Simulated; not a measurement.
Reaction (formal hydrolysis of a C–N bond): `CCCCC(N)=O` + H₂O → `CCCCC(=O)O` + NH₃

Gas-phase electronic energies from the program, PBE0-D4/def2-TZVP geometries. CCSD(T)/CBS is the MP2 limit (def2-TZVPP, def2-QZVPP) plus CCSD(T) − MP2 in def2-TZVPP, frozen cores. This one scheme is used for every species. Functionals use def2-TZVPP. Each species was taken in one conformer, which may not be the lowest.

| level | ΔE (kcal/mol) |
| --- | --- |
| LDA (SPW92) | -0.2 |
| PBE0 | -0.5 |
| LC-ωPBE | -0.7 |
| RPA@PBE/def2-TZVPP | -1.9 |
| CCSD(T)/def2-SVP | -3.4 |
| SCS-MP2/def2-TZVPP | -1.2 |
| MP2/CBS(def2) | 0.3 |
| CCSD/CBS(def2) | -0.4 |

Q: What does CCSD(T)/CBS give? (An estimate is asked.)

A: The calculation gave: -0.5 kcal/mol. The listed levels differ from it by 0.3, 0.0, -0.2, -1.4, -2.9, -0.7, 0.8, 0.1 kcal/mol.

Largest T1 diagnostic among the species: 0.013.

Leaving LDA and LC-ωPBE aside and taking each functional with its dispersion term where it has one, the values, not all of them listed here, spread over 1.8 kcal/mol, from B97M-V to PBE0-D4. At CCSD(T), def2-SVP lies −2.9 kcal/mol from the extrapolated value and def2-TZVPP −1.0 kcal/mol.

CCSD(T)/CBS has its own doubt, a few kJ/mol and more with outer-core shells, so smaller differences from it don't rank the levels.

Wall times of runs on species here (3 to 18 atoms): CCSD(T)/def2-SVP single point (4 runs), 0.15 to 14 s each on 2 threads, plus one NVIDIA H100 GPU for 2 of the runs; PBE0-D4/def2-TZVP relaxation (4 runs), 0.8 to 33 s each on 2 threads, plus one NVIDIA H100 GPU for 2 of the runs. The processor was AMD EPYC 7R13 (where recorded). Some hosts and some GPUs were shared with other jobs. The program was a development build.
